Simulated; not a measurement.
CO ··· SiH₃Cl

The pair of CO (SMILES [C-]#[O+], atoms 1–2) and SiH₃Cl (SMILES [SiH3]Cl, atoms 3–7), both closed shells, in one local arrangement (a lower one may exist), relaxed at PBE0-D4/def2-TZVP:

C1  (0.100, -0.314, -2.393)
O2  (0.626, 0.046, -3.317)
Si3  (-0.239, -0.031, 1.178)
Cl4  (1.218, 1.271, 0.536)
H5  (-0.356, 0.110, 2.648)
H6  (0.167, -1.409, 0.824)
H7  (-1.516, 0.327, 0.523)
(Å)

Program: an electronic-structure code. Basis: def2-TZVPPD, with def2-QZVPPD for the basis limit. Cores are frozen in the correlated methods. B3LYP uses VWN-RPA correlation. Extrapolation: Hartree–Fock as exp(−7.88 √X), correlation as X^−2.97. Interaction energies count from these two fragments, frozen as in the pair, with the counterpoise correction; negative means bound.

What is the interaction energy by CCSD(T) at an estimated basis limit (MP2 extrapolated from triple and quadruple zeta, plus CCSD(T) − MP2 in triple zeta)? (An estimate is asked for; the value comes from the calculation.)

By the calculation: -1.17 kcal/mol. Hartree–Fock alone gives 0.58 kcal/mol at the basis limit, so without correlation the pair would not bind at this distance. It counts from the two fragments frozen as in the pair.

The same quantity by other methods in triple zeta, and each one's difference from that estimate:
```tsv
method	E_int (kcal/mol)	difference
PBE-D4	-1.42	-0.26
revPBE-D4	-0.96	0.20
BLYP-D4	-0.95	0.21
r2SCAN-D4	-1.07	0.10
B97M-V	-1.31	-0.15
PBE0-D4	-1.30	-0.14
B3LYP-D4	-1.10	0.06
HSE06-D4	-1.30	-0.14
wB97X-V	-1.26	-0.09
wB97M-V	-1.25	-0.09
B2PLYP	-0.32	0.85
HF	0.59	1.75
MP2	-1.07	0.10
CCSD	-0.67	0.49
CCSD(T)	-0.91	0.25
```
Differences are method less estimate.

Basis-set superposition shift (counterpoise-corrected less uncorrected): CCSD(T) 0.39; MP2 0.38; HF 0.05; PBE0-D4 0.06; wB97M-V 0.06 kcal/mol.

No T1 diagnostic of these runs exceeds 0.020.

For scale, one of the runs: CCSD(T)/def2-TZVPPD, 227 basis functions, launched by `dft run in.yaml --threads 4 --pin off --events-out ev --progress --plain --max-ram 9574MiB`. Time: 58 s of wall clock on 4 CPU threads of an Arm Neoverse V1; the host was shared. Peak host memory: 3.6 GiB.
